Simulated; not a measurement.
Reactions of `CCCCC(CC)CO`.

Computed with an electronic-structure code on PBE0-D4/def2-TZVP structures; ΔE is electronic, products minus reactants. CCSD(T)/CBS adds triple-zeta CCSD(T) − MP2 to the extrapolated MP2 energy (def2 sets, frozen cores). This one scheme is used for every species, atoms too. For atomizations the MP2-based limit and the directly extrapolated one differ by several kJ/mol either way, and by 10 to 25 for some Ge, Se and Sn compounds, so smaller differences from it don't rank the levels. Functionals use def2-TZVPP. Open shells (•) are unrestricted, without spin–orbit coupling. Spin–orbit coupling would lower the free atoms: a little for C, O. Bonds to As are less sure, by a few kJ/mol each and by 10 to 20 or more in all where they break to atoms, as the def2 sets lack core-valence functions. Scalar relativity is left out up to krypton. Each species was taken in one conformer, which may not be the lowest.

```csv
reaction,r2SCAN-D4 (eV),PBE-D4 (eV)
`CCCCC(CC)CO` + `C=CC(=O)O` → `C=CC(=O)OCCCC` + `CCCCO`,0.24,0.26
`CCCCC(CC)CO` → `CCCCCCCCO`,0.01,0.00
`CCCCC(CC)CO` → 8 C• + 18 H• + O•,111.88,113.73
`CCCCC(CC)CO` → `CCCCOCCCC`,0.29,0.31
`CCCCC(CC)CO` + H₂ → `CCC(C)CO` + propane,-0.71,-0.69
`CCCCC(CC)CO` + `[AlH2][SH]` → `CCC[S][AlH2]` + `CCC(C)CO`,0.04,0.01
`CCCCC(CC)CO` + H₂ → `CCCCO` + `CCCC`,-0.67,-0.65
`CCCCC(CC)CO` + H₂ → `CCCCCCC` + CH₃OH,-0.50,-0.50
`CCCCC(CC)CO` + `OCF` → `CCCOCF` + `CCC(C)CO`,0.21,0.23
`CCCCC(CC)CO` + `N[AsH2]` → `OCN[AsH2]` + `CCCCCCC`,0.00,-0.02
```

**Question.** Give the CCSD(T)/CBS values in the same order. (Estimate.)

**Answer.** The program gave: 0.31, 0.02, 111.73, 0.37, -0.67, 0.08, -0.62, -0.49, 0.29, 0.05 eV.

Largest T1 diagnostic: 0.015, for `C=CC(=O)O`.

Wall times of runs on species here (2 to 27 atoms): PBE0-D4/def2-TZVPP single point (18 runs), 0.05 to 12 s each on 2 to 5 threads, plus one NVIDIA H100 GPU for 7 of the runs; PBE0-D4/def2-TZVP vibrational analysis (9 runs), 0.15 s to 3.7 min each on 2 to 4 threads. They ran on various AMD EPYC, Arm Neoverse and Intel Xeon processors (where recorded). Some hosts and some GPUs were shared, and the program was a development build.
